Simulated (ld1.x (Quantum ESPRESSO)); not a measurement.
**Am (Z = 95): one change to a PAW potential, before and after**

* Element: Am
* Generator: ld1.x (Quantum ESPRESSO) 7.5
* Type: PAW
* Functional: BP86
* Relativity: scalar-relativistic
* Frozen core: [Xe] 4f14 5d10 5f6
* Valence charge: 11
* Reference configuration: 6s2 6p6 6d1 7s1.5 7p0 (charge +0.5)
* Partial waves: 6s (bound): rcut 2.20, rcutus 2.35 bohr; 7s (bound): rcut 2.20, rcutus 2.35 bohr; 6p (bound): rcut 2.20, rcutus 2.70 bohr; 7p (bound, empty): rcut 2.20, rcutus 2.70 bohr; 6d (bound): rcut 2.80, rcutus 3.60 bohr; 6d channel at 0.4 Ry: rcut 2.80, rcutus 3.60 bohr
* Local potential: all-electron potential smoothed inside 3.00 bohr (lloc = -1)
* Core correction: Bessel-smoothed model core inside 1.75 bohr
* Augmentation charge: GAUSS, radius 2.10 bohr

All-electron outer shells of the reference configuration (BP86, scalar-relativistic, ld1.x):

```
shell  level (eV)  outermost node (bohr)  outermost maximum (bohr)
   6s      -57.20                   0.73                      1.26
   6p      -28.48                   0.83                      1.50
   5f       -9.13                   0.41                      0.95
   7s       -7.19                   1.63                      3.23
   6d       -5.02                   1.00                      2.24
   7p       -3.28                   2.08                      4.46
```

Change: waves 6p (bound): rcut 2.12, rcutus 2.24 bohr; 7p (bound): rcut 2.12, rcutus 2.24 bohr.

Cutoffs: the cutoffs (Ry, on a coarse ladder) from which the occupation-weighted sum of valence levels, in a spherical-Bessel basis at the reference potential, stays within 10 and 1 mRy of its value at 400 Ry; they do not see the model core or the augmentation charge, which bear on the density cutoff. Errors are all-electron minus pseudo energies relative to the spin-unpolarised reference configuration.

Problem. How do hardness, ghosts and transferability respond?

Solution. The potential gets harder (15 Ry and 21 Ry → 18 Ry and 30 Ry); the number of tests with a reliable result goes from 7 to 2 (the test run of the changed file stopped, so its transferability is not established); the range in which the p phases agree widens (upper end 1.8 → 3.2); neither file shows a bound ghost. A smaller radius makes the pseudo-wave follow the all-electron one further in, where it bends more sharply, so more plane waves are needed.

| quantity | base | changed |
| --- | --- | --- |
| cutoff, loose | 15 Ry | 18 Ry |
| cutoff, tight | 21 Ry | 30 Ry |
| loose cutoff by channel (10 mRy a level) | s 12 Ry, p 8 Ry, d 6 Ry | s 12 Ry, p 12 Ry, d 6 Ry |
| bound ghosts | none | none |
| tests with a reliable result | 7 of 7 | 2 of 7 (the test run stopped) |
| error for 6s2 6p6 6d1 7s2 7p0, meV [ΔE -2.94 eV] | +1.0 | +0.8 |
| error for 6s2 6p6 6d1 7s1 7p0, meV [ΔE 4.28 eV] | -3.9 | -4.2 |
| s: phases at 3.92 bohr within 0.05 rad from the reference energy up to (Ry; the scan ends near 5) | n/a | n/a |
| p: phases at 3.92 bohr within 0.05 rad from the reference energy up to (Ry; the scan ends near 5) | 1.8 | 3.2 |
| d: phases at 3.92 bohr within 0.05 rad from the reference energy up to (Ry; the scan ends near 5) | 0.8 | 0.8 |
| lowest overlap eigenvalue by channel | s 0.13, p 0.11, d 0.07 | s 0.13, p 0.28, d 0.07 |

Changed file: ld1.x printed “convergence not achieved” for 1 of the counted tests; its residual had stalled under 1e-8, short of the target of 1e-14.

Cost: of two timed runs behind this, the shorter took 6.6 s of wall time and the longer 12 s, on one thread (processor not recorded).
